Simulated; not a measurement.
CH3BF2O, SMILES `COB(F)F`. The species carries charge 0 and has multiplicity 1. The structure was optimised at the PBE0-D4/def2-TZVP level. It is one conformer, not always the lowest.

```xyz
8

C    -0.159    0.766    0.761
O    -0.696   -0.125   -0.201
B     0.069   -0.934   -0.942
F    -0.506   -1.738   -1.819
F     1.393   -0.972   -0.842
H    -0.451    1.782    0.495
H    -0.581    0.520    1.737
H     0.930    0.702    0.811
```

(1) What is the dipole moment at r2SCAN/def2-TZVPP? (Estimate.)

(2) And with PBE, B3LYP, ωB97M-V? (An estimate is asked.)

(3) Give the Mulliken charges with r2SCAN, PBE, B3LYP in def2-TZVPP. (Best estimate.)

## Answers

(1) The calculation gave: 2.31 D, with components (0.28, 1.59, 1.65) D in this frame, pointing from negative to positive charge.

(2) Computed: PBE 2.27 D, B3LYP 2.37 D, ωB97M-V 2.34 D.

(3) The program gave:
```json
{"atom": "C1", "r2SCAN": "0.02", "PBE": "-0.12", "B3LYP": "-0.10"}
{"atom": "O2", "r2SCAN": "-0.28", "PBE": "-0.21", "B3LYP": "-0.28"}
{"atom": "B3", "r2SCAN": "0.59", "PBE": "0.44", "B3LYP": "0.55"}
{"atom": "F4", "r2SCAN": "-0.25", "PBE": "-0.20", "B3LYP": "-0.23"}
{"atom": "F5", "r2SCAN": "-0.27", "PBE": "-0.22", "B3LYP": "-0.26"}
{"atom": "H6", "r2SCAN": "0.07", "PBE": "0.11", "B3LYP": "0.11"}
{"atom": "H7", "r2SCAN": "0.07", "PBE": "0.11", "B3LYP": "0.11"}
{"atom": "H8", "r2SCAN": "0.06", "PBE": "0.09", "B3LYP": "0.10"}
```

B3LYP here is the variant with VWN-RPA as its local correlation; programs differ in this.

Wall times of runs on this molecule (8 atoms): PBE0-D4/def2-TZVPP single point, 2.8 s; B97M-V/def2-TZVPP single point, 10 s; wB97M-V/def2-TZVPP single point, 11 s; PBE0-D4/def2-TZVP relaxation, 45 s; PBE0-D4/def2-TZVP vibrational analysis, 1.9 min. They ran on 2 threads (processor not recorded). The program was a development build.
